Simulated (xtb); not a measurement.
Someone meant to run xtb with GFN2-xTB with ALPB(water) on O₂ (SMILES O=O), triplet, geometry from GFN2-xTB.

The xtb input:
```
$ xtb mol.xyz --gfn 2 --chrg 0 --uhf 2 --alpb water --json

# file mol.xyz
2

O    -0.00000000   -0.00000000   -0.60491107
O     0.00000000    0.00000000
```

The log (banner, timings and long lists left out):

```
########################################################################
[ERROR] Program stopped due to fatal error
-2- reading geometry input 'mol.xyz' failed
-1- Error: Could not parse coordinates from xyz file
 --> mol.xyz:4:31
  |
4 | O     0.00000000    0.00000000
  |                               ^ expected real value
  |
########################################################################
```

What went wrong, and how is it mended?

The z coordinate of atom 2 was lost. The program stops before any SCF cycle: `-1- Error: Could not parse coordinates from xyz file`. Mend: give three coordinates.
```diff
-O     0.00000000    0.00000000
+O      0.00000000     0.00000000     0.60491107
```
The mended run converges to -7.89657 Eh.
